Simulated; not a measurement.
Reactions of C2H7BBrN, SMILES `CNBCBr`.

Program: an electronic-structure code. Geometries: PBE0-D4/def2-TZVP. ΔE: electronic, gas phase. CCSD(T)/CBS is the MP2 limit (def2-TZVPP, def2-QZVPP) plus CCSD(T) − MP2 in def2-TZVPP, frozen cores. This one scheme is used for every species. Functionals use def2-TZVPP. For Br, Ge outer-core shells are correlated without core-valence functions, which leaves a few kJ/mol of doubt a bond. Scalar relativity is left out up to krypton. Each species was taken in one conformer, which may not be the lowest.

```json
{"reaction": "`CNBCBr` + H–F → `CNBF` + `CBr`", "CCSD/CBS(def2) (kJ/mol)": "-127", "r2SCAN-D4 (kJ/mol)": "-135"}
{"reaction": "`CNBCBr` + H₂O → `CNBO` + `CBr`", "CCSD/CBS(def2) (kJ/mol)": "-105", "r2SCAN-D4 (kJ/mol)": "-112"}
{"reaction": "`CNBCBr` + `[CH2]1[NH][GeH2]1` → `C[N]1[CH2][GeH2]1` + `NBCBr`", "CCSD/CBS(def2) (kJ/mol)": "-15", "r2SCAN-D4 (kJ/mol)": "-17"}
{"reaction": "`CNBCBr` + `CCSS` → `CCSSC` + `NBCBr`", "CCSD/CBS(def2) (kJ/mol)": "-43", "r2SCAN-D4 (kJ/mol)": "-48"}
{"reaction": "`CNBCBr` + `CBO` → `OBCCBr` + `BNC`", "CCSD/CBS(def2) (kJ/mol)": "42", "r2SCAN-D4 (kJ/mol)": "47"}
```

Task: Give the CCSD(T)/CBS values in the same order. (Best estimate.)

Result: Computed: -122, -102, -15, -44, 43 kJ/mol.

Largest T1 diagnostic: 0.012, for `BNC`.

Wall-clock times of runs on species here: PBE0-D4/def2-TZVP vibrational analysis (11 runs), 0.8 s to 3.1 min each. They ran on 2 to 4 threads of various AMD EPYC, Arm Neoverse and Intel Xeon processors (where recorded). Some shared hosts; development build.
